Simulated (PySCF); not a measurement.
Work out the structure from these simulated measurements.

Formula: C3H11ClSi2.

* XPS: Si2p3/2 106.3, Si2p3/2 107.3, Cl2p3/2 205.7, C1s 290.4, C1s 290.8 (×2), Si1s 1846.0, Si1s 1847.1, Cl1s 2828.3 eV [ΔSCF SCAN, pcX-2 on the ionised atom, pcseg-1 elsewhere, spin-free X2C, 2p3/2 from a spin–orbit splitting computed afterwards within the 2p shell]
* Rotational structure: rotational constants A, B, C: 4.593, 0.699, 0.640 GHz [PBE0-D3(BJ)/def2-SVP]
* Valence photoelectron: vertical ionisation energy: 9.50 eV [ΔSCF B3LYP/def2-SVPD]
* Triplet: lowest triplet excitation (Tamm–Dancoff): 5.33 eV [TDA B3LYP/def2-SVPD]
* Dipole: 2.66 D [B3LYP/def2-SVPD]
* 13C NMR: chemical shifts (computed TMS as zero) by class: 22.4 (2 C), 13.4 (1 C) ppm [GIAO B97-2/pcSseg-1]

The electronic properties come from PySCF, for the isolated species, density fitting. Levels stand in brackets. One conformer (not necessarily the lowest) at the PBE0-D3(BJ)/def2-SVP geometry, without solvent, vibrations or thermal averaging. Each NMR value is the plain mean over a class of atoms that symmetry, rotation or inversion makes alike.

Problem. Give a SMILES that accounts for the data.

Solution. Numbering: `[CH3:1][CH:2]([CH3:3])[SiH2:4][SiH2:5][Cl:6]`. Its formula, C3H11ClSi2, gives 0 degrees of unsaturation, so no ring and no π bond. 3 carbons fall into 2 classes; from least to most shielded: methyl carbon [C1/C3] (22.4 ppm, 2 C), sp3 carbon bound to silicon [C2] (13.4 ppm). The core levels belong to: Si2p3/2 106.3 eV, SiH2 silicon [Si4]; Si2p3/2 107.3 eV, chlorine-bound silicon [Si5]; Cl2p3/2 205.7 eV, silicon-bound chlorine [Cl6]; C1s 290.4 eV, sp3 carbon bound to silicon [C2]; C1s 290.8 eV, methyl carbon [C1/C3]; Si1s 1846.0 eV, SiH2 silicon [Si4]; Si1s 1847.1 eV, chlorine-bound silicon [Si5]; Cl1s 2828.3 eV, silicon-bound chlorine [Cl6]. One atom of each topological class was ionised and stands for its class. The first electron is taken from the HOMO, whose largest Löwdin shares are 0.24 on the silicon-bound chlorine, 0.22 on the SiH2 silicon, 0.21 on the chlorine-bound silicon and 0.11 on the sp3 carbon bound to silicon. The optimised geometry has point group C1 and is an asymmetric top. Structure: `CC(C)[SiH2][SiH2]Cl`. The assignments are read from this structure; whether some other isomer fits the data as well wasn't checked.

Conformer computed: `[CH3:1][CH:2]([CH3:3])[SiH2:4][SiH2:5][Cl:6]`: C1–C2–Si4–Si5 -59°, C2–Si4–Si5–Cl6 179°.

Cost: 4 timed runs behind this (inputs of 17 atoms) took 17 s to 3.4 min of wall time each, on one thread (processor not recorded). Among them: B97-2/pcSseg-1 NMR shielding, 17 s; PBE0-D3(BJ)/def2-SVP geometry optimisation, 41 s; TDDFT B3LYP/def2-SVPD, 3.4 min. This isn't a like-for-like benchmark.
